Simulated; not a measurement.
The numbers below are computed, except where a source is named.
Species: Lr III. Configuration: [Hg] 5f14 6p5.5 7s1.5 (fractional occupations, a model configuration). Level of theory: scalar-relativistic Kohn-Sham, r2SCAN, spin-unpolarised, spherical densities, finite nucleus; meta-GGA in the generalised Kohn-Sham scheme; Fermi nuclear charge, rms radius 5.95 fm (estimated from 0.836 A^(1/3) + 0.57 fm) (a radial shooting solver on a logarithmic mesh with Libxc functionals).

Normalised radial functions P(r) = r R(r), r in bohr:

r              5s       6s
0.002823   0.3368   0.1530
0.004563   0.3429   0.1557
0.007374   0.2558   0.1160
0.01192    0.0229   0.0100
0.01926   -0.3224  -0.1469
0.03112   -0.5033  -0.2281
0.0503    -0.0723  -0.0299
0.08064    0.6622   0.3012
0.1303     0.1520   0.0522
0.2106    -1.0018  -0.4406
0.3403     0.4733   0.3159
0.55       1.6492   0.3608
0.8889     0.5318  -0.9635
1.437      0.0302  -0.8473
2.322      0.0002  -0.1762
3.752      0.0000  -0.0081
6.063      0.0000  -0.0001
9.798      0.0000  0.0000

5s: eigenvalue -522.19 eV, 4 radial nodes at r = 0.0123, 0.0526, 0.137, 0.309 bohr, <r> = 0.537 bohr, 90 % of the charge inside 0.756 bohr. 6s: eigenvalue -91.125 eV, 5 radial nodes at r = 0.0123, 0.0523, 0.135, 0.295, 0.627 bohr, <r> = 1.17 bohr, 90 % of the charge inside 1.67 bohr.

Run time: the run behind this took 0.13 s of wall time on one thread (processor not recorded).
